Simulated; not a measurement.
All-electron atom: neutral radon in [Rn]. Method: scalar-relativistic Kohn-Sham, r2SCAN, spin-polarised, spherical densities, finite nucleus; meta-GGA in the generalised Kohn-Sham scheme; Fermi nuclear charge, rms radius 5.6915 fm; computed with a radial shooting solver on a logarithmic mesh with Libxc functionals.

Unscreened Slater integrals over Kohn-Sham orbitals (cm^-1). They are taken over the spin-up orbitals.

\begin{tabular}{lr}
integral & value \\ \hline
F0(6p,6p) & 80407 \\
F2(6p,6p) & 43083 \\
F0(6p,6s) & 89923 \\
G1(6p,6s) & 54539 \\
F0(6p,5d) & 100250 \\
F2(6p,5d) & 30415 \\
G1(6p,5d) & 10014 \\
G3(6p,5d) & 8922.5 \\
F0(6p,5p) & 102440 \\
F2(6p,5p) & 24329 \\
G0(6p,5p) & 3984.4 \\
G2(6p,5p) & 5420.1 \\
F0(6s,6s) & 105150 \\
F0(6s,5d) & 125290 \\
G2(6s,5d) & 22952 \\
F0(6s,5p) & 129520 \\
G1(6s,5p) & 10149 \\
F0(5d,5d) & 183730 \\
F2(5d,5d) & 96892 \\
F4(5d,5d) & 65346 \\
F0(5d,5p) & 201300 \\
F2(5d,5p) & 103820 \\
G1(5d,5p) & 128180 \\
G3(5d,5p) & 80345 \\
F0(5p,5p) & 226180 \\
F2(5p,5p) & 122290 \\
\end{tabular}

The run behind this needed 0.23 s on one thread (processor not recorded).
